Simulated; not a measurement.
Ideal-gas functions of CH₄BFOSi (`FC1([SiH3])BO1`) at 298.15 K and 1 bar, from a frequency run at PBE0-D4/def2-TZVP.

Molar mass 89.94 g/mol, point group C1 (symmetry number 1), electronic degeneracy 1, moments of inertia 77.885, 153.36, 197.767 u Å². Harmonic wavenumbers (cm⁻¹, unscaled): 122, 198, 228, 339, 447, 565, 634, 643, 757, 803, 897, 927, 936, 947, 1087, 1187, 1438, 2238, 2249, 2253, 2766.

Use S(trans) = R[1.5 ln M + 2.5 ln T − 1.1517]; rotational temperatures θ = 24.2544 K / I; S(rot) = R[ln(√π/σ · √(T³/θAθBθC)) + 1.5]; for each mode x = 1.438777 ν̃/T, S = R[x/(eˣ − 1) − ln(1 − e⁻ˣ)] and H = RT x/(eˣ − 1); 1 cm⁻¹ = 0.0119627 kJ/mol; R = 8.31446 J/(mol·K).

**Question.** By hand: the entropy, in J/(mol·K).

**Answer.** Translation 165.0. Rotation: θ = 0.3114, 0.1582, 0.1226 K, giving 109.5. Vibration, mode by mode: 12.84, 9.00, 7.93, 5.09, 3.37, 2.15, 1.65, 1.60, 1.03, 0.86, 0.59, 0.52, 0.51, 0.48, 0.28, 0.18, 0.06, 0.00, 0.00, 0.00, 0.00, in all 48.1. Electronic 0.0. Sum 322.6 J/(mol·K).

**Question.** By hand: H − E and G − E in kJ/mol, counted from the electronic energy.

**Answer.** Zero-point energy ½ × 21661 × 0.0119627 = 129.6; thermal vibration 8.6; translation, rotation and pV give 4 RT = 9.9. H − E = 148.1 kJ/mol, and G − E = 148.1 − 298.15 × 322.6/1000 = 51.9 kJ/mol.

Vibration gives 15 % of the entropy, 12.8 J/(mol·K) of it from the mode under 150 cm⁻¹: soft modes count most, and the harmonic formula is weakest for them. The sum counts one conformer and one mirror image; others add a mixing term.

Wall-clock times of runs on this molecule (9 atoms): PBE0-D4/def2-TZVP relaxation, 39 s; PBE0-D4/def2-TZVP vibrational analysis, 2.8 min. They ran on 2 threads of Arm Neoverse V2. The hosts were shared, so the times are rough. The program was a development build.
